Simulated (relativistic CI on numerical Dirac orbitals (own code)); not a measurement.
Computed by Dirac-Coulomb-Breit CI, orbitals from a KLI potential per configuration, QED by a radiative potential, unscaled Slater integrals (own radial code, finite nucleus).

Configurations in the expansion (outside the closed core [Kr] 4d10): 4f14.5s2.5p5, 4f14.5s.5p6, 4f14.5s2.5p4.5d, 4f14.5s2.5p4.5f, 4f14.5s.5p5.5d, 4f14.5s2.5p4.5g, 4f14.5s.5p5.5f, 4f13.5s2.5p6, 4f14.5p6.5d, 4f14.5s2.5p3.5d.5f, 4f14.5s2.5p4.6s, 4f14.5s.5p5.5g, 4f14.5s.5p4.5d2, 4f14.5s2.5p4.6p, 4f14.5p6.5f, 4f14.5p6.6s, 4f14.5s2.5p3.5f.6s, 4f14.5s.5p4.5d.6s, 4f13.5s2.5p5.5d, 4f14.5s.5p5.6s, 4f14.5s2.5p4.6d, 4f14.5p6.5g, 4f14.5s2.5p3.5f.5g, 4f14.5s.5p4.5d.5g, 4f14.5p5.5d2, 4f14.5p4.5d3, 4f14.5p4.5d2.5f, 4f14.5p4.5d2.5g, 4f14.5s2.5p3.5d.6s, 4f14.5s2.5p2.5d2.6s, 4f14.5s2.5p2.5d.5f.6s, 4f14.5s.5p3.5d2.6s, 4f14.5s2.5p2.5d.5g.6s, 4f14.5s.5p3.5d.5f.6s, 4f14.5s2.5p3.6s2, 4f14.5s2.5p2.5d.6s2, 4f14.5s2.5p2.5f.6s2, 4f14.5s.5p3.5d.6s2, 4f14.5s2.5p2.5g.6s2, 4f14.5s.5p3.5f.6s2. Double excitations out of closed p, d and f shells are left out; levels of such configurations are missing from the list, as are those of other unlisted configurations, and high levels can miss mixing partners. These lack a partner that the ground configuration has and come out too high: 4f13.5s2.5p6, 4f14.5s2.5p4.6s, 4f14.5s2.5p4.6p, 4f13.5s2.5p5.5d, 4f14.5s2.5p4.6d.

At this charge energies of transitions that change n are usually good to better than 1 %, and those within a shell (Δn = 0) to a few per cent.

Outline of the computed level scheme of Lr XXXVII. Lowest level of each configuration: 4f14.5s2.5p5 2P°_3/2 at 0.000 eV; 4f14.5s2.5p4.5d 4D_3/2 at 132.232 eV; 4f14.5s.5p6 2S_1/2 at 240.922 eV; 4f14.5s2.5p4.5f 2F°_5/2 at 334.898 eV; 4f14.5s.5p5.5d 4P°_1/2 at 372.971 eV.

Some strong electric-dipole decays among the lowest 45 levels: 4f14.5s2.5p4.5d 2S_1/2 → 4f14.5s2.5p5 2P°_3/2 (5.6e+12 s⁻¹); 4f14.5s2.5p4.5d 2D_5/2 → 4f14.5s2.5p5 2P°_3/2 (4.2e+12 s⁻¹); 4f14.5s2.5p4.5d 2P_3/2 → 4f14.5s2.5p5 2P°_3/2 (4.0e+12 s⁻¹); 4f14.5s2.5p4.5d 2P_1/2 → 4f14.5s2.5p5 2P°_1/2 (2.1e+12 s⁻¹); 4f14.5s.5p6 2S_1/2 → 4f14.5s2.5p5 2P°_3/2 (1.5e+12 s⁻¹); 4f14.5s2.5p4.5d 2D_3/2 → 4f14.5s2.5p5 2P°_1/2 (1.5e+12 s⁻¹); 4f14.5s2.5p4.5d 2D_5/2 → 4f14.5s2.5p5 2P°_3/2 (1.3e+12 s⁻¹); 4f14.5s.5p5.5d 4F°_7/2 → 4f14.5s2.5p4.5d 2F_7/2 (1.2e+12 s⁻¹).

LS names give the leading component of a level, which can be under half, so a name can repeat, a term be missing and a line seem to break the LS rules.

Timing: the calculation behind this took 12 s of wall time on one thread of Arm Neoverse V1. The host was shared with other jobs.
